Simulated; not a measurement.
Species: the astatine ion At60+. Configuration: [Ar] 3d7 (the NIST ground configuration).

Calculated with a radial shooting solver on a logarithmic mesh with Libxc functionals: scalar-relativistic Kohn-Sham, BLYP, spin-polarised, spherical densities, finite nucleus; open shells are filled with parallel spins first (spin-orbit coupling, left out, can overturn this in heavy ions); Fermi nuclear charge, rms radius 5.5391 fm.

Energy parts (hartree):
part                       energy
total                 -19514.9232
kinetic                22683.1188
electron-nucleus      -44704.5310
Hartree                 2769.2500
exchange-correlation    -262.7610

Orbitals (lengths in bohr, moments of r in powers of bohr; <r^-3> diverges for s and p1/2; r(max) is where P^2 peaks):
1s up: occ. 1; eigenvalue (hartree) -3670.032; r(max) 0.009302
1s down: occ. 1; eigenvalue (hartree) -3670.024; r(max) 0.009302
2s up: occ. 1; eigenvalue (hartree) -782.7045; r(max) 0.05424
2s down: occ. 1; eigenvalue (hartree) -782.1357; r(max) 0.05422
2p up: occ. 3; eigenvalue (hartree) -687.8533; r(max) 0.04544; <r^-3> 34460
2p down: occ. 3; eigenvalue (hartree) -687.3810; r(max) 0.04542; <r^-3> 34500
3s up: occ. 1; eigenvalue (hartree) -288.1322; r(max) 0.1504
3s down: occ. 1; eigenvalue (hartree) -287.4553; r(max) 0.1504
3p up: occ. 3; eigenvalue (hartree) -260.8230; r(max) 0.1503; <r^-3> 8846
3p down: occ. 3; eigenvalue (hartree) -260.1541; r(max) 0.1504; <r^-3> 8813
3d up: occ. 5; eigenvalue (hartree) -236.6805; r(max) 0.1212; <r^-3> 1064
3d down: occ. 2; eigenvalue (hartree) -235.8476; r(max) 0.1214; <r^-3> 1062

The highest occupied level is 3d down at -6417.7 eV. The electron density at the nucleus is 3.786e+06 e/bohr^3 (large components only). The density falls to 0.001 e/bohr^3 at r = 0.54 bohr. The spin density at the nucleus is -114.4 e/bohr^3 (1s -17.2, 2s -284.5, 3s 187.3).

Run time: the calculation behind this took 0.13 s (wall time) on one thread (processor not recorded).
